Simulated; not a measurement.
Species: Rh4+. Configuration: [Kr] 4d5 (the NIST ground configuration).

All-electron calculation, Dirac Kohn-Sham, LDA (Slater exchange, VWN5 correlation), spin-unpolarised, spherical densities, finite nucleus; open shells are shared between the two j in proportion to 2j + 1; Fermi nuclear charge, rms radius 4.4945 fm. Program: a radial shooting solver on a logarithmic mesh with Libxc functionals.

Energy parts (eV):
part                       energy
total                 -129972.329
kinetic                135466.515
electron-nucleus      -312588.312
Hartree                 50751.389
exchange-correlation    -3601.921

Orbitals (lengths in bohr, moments of r in powers of bohr; r(max) is where P^2 peaks):
orbital,occ.,eigenvalue (eV),r(max),<r^2>,<r^4>,small-component weight
1s1/2,2,-23050.09,0.02120,0.001441,5.385e-06,2.70e-02
2s1/2,2,-3388.811,0.1200,0.02373,0.0009712,5.61e-03
2p1/2,2,-3143.728,0.09295,0.01779,0.0006363,5.63e-03
2p3/2,4,-2999.348,0.09704,0.01913,0.0007246,5.42e-03
3s1/2,2,-649.6837,0.3520,0.1752,0.04726,1.55e-03
3p1/2,2,-553.6697,0.3384,0.1711,0.04746,1.50e-03
3p3/2,4,-528.7997,0.3481,0.1807,0.05274,1.44e-03
3d3/2,4,-358.1613,0.2892,0.1623,0.04996,1.33e-03
3d5/2,6,-353.2479,0.2920,0.1652,0.05167,1.31e-03
4s1/2,2,-135.0045,0.8762,1.055,1.656,3.93e-04
4p1/2,2,-105.1856,0.9184,1.217,2.281,3.44e-04
4p3/2,4,-101.0113,0.9425,1.282,2.532,3.29e-04
4d3/2,2,-55.1111,1.085,1.978,6.633,2.20e-04
4d5/2,3,-54.5677,1.094,2.011,6.849,2.16e-04

The highest occupied level is 4d5/2 at -54.568 eV. For comparison, the ionisation energy in NIST's Atomic Spectra Database is 63 eV (theoretical). In exact Kohn-Sham theory the highest level is minus the ionisation energy, but local and semilocal functionals leave it too shallow, through self-interaction and a potential that decays too fast; potentials with the right tail come closer.

Beside tabulated values, note that spin-unpolarised runs miss the spin-polarisation part of the exchange energy of open shells.

Timing: the calculation behind this took 0.14 s (wall time) on one thread (processor not recorded).
